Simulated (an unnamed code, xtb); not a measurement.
Final energies of CH7Si2 (drawn as [SiH3][CH][SiH3]), multiplicity 2 in kcal/mol relative to the start "torsions set: Si1-C2-Si3-H8 = 60 deg, H4-Si1-C2-Si3 = -60 deg", each level at its own relaxed geometry (xtb for GFN2-xTB, else the unnamed code in def2-TZVP; the unnamed code runs unrestricted). Saddle points were followed down their imaginary modes. A star marks a level that ends at another structure (bonds, symmetry or shape) than PBE0. An optimiser finds the nearest stationary point, so a lower structure may exist.

GFN2-xTB has no spin polarisation.

The structure taken as zero, at PBE0/def2-TZVP:

```xyz
10

Si     1.0145     0.5155     1.2140
C     -0.2372    -0.5262     0.3443
Si    -0.9156    -0.2970    -1.3572
H      2.2142    -0.2966     1.5642
H      1.4370     1.6509     0.3541
H      0.4516     1.0542     2.4843
H     -0.6232    -1.3795     0.9038
H     -0.6642    -1.5099    -2.1858
H     -0.2866     0.8764    -2.0163
H     -2.3904    -0.0876    -1.3053
```
Charge 0, spin multiplicity 2.

Some of these ends are very flat (a mode under 20 cm⁻¹), so their symmetry is not resolved and earns no star.

| start | ends at PBE0 as | GFN2-xTB | PBE | PBE0 |
|---|---|---|---|---|
| torsions set: Si1-C2-Si3-H8 = 60 deg, H4-Si1-C2-Si3 = -60 deg | same bonds (C2v) | 0.0 | 0.0 | 0.0 |
| flat 2D drawing taken as the geometry | complex of CH5Si2 + H2 (closest contact H···H 2.8 Å) (C1) | 0.0* | 33.8 | ? |

Q: Estimate the withheld PBE0 energies.

A: 
- flat 2D drawing taken as the geometry, PBE0: 40.3

* flat 2D drawing taken as the geometry, GFN2-xTB: same bonds (Cs); the bonds of the zero, against which: nearly the same geometry.

flat 2D drawing taken as the geometry at PBE0: Which piece holds the spin is not read from the run.
flat 2D drawing taken as the geometry at PBE0: Distances between the pieces and their soft modes are only loosely converged.
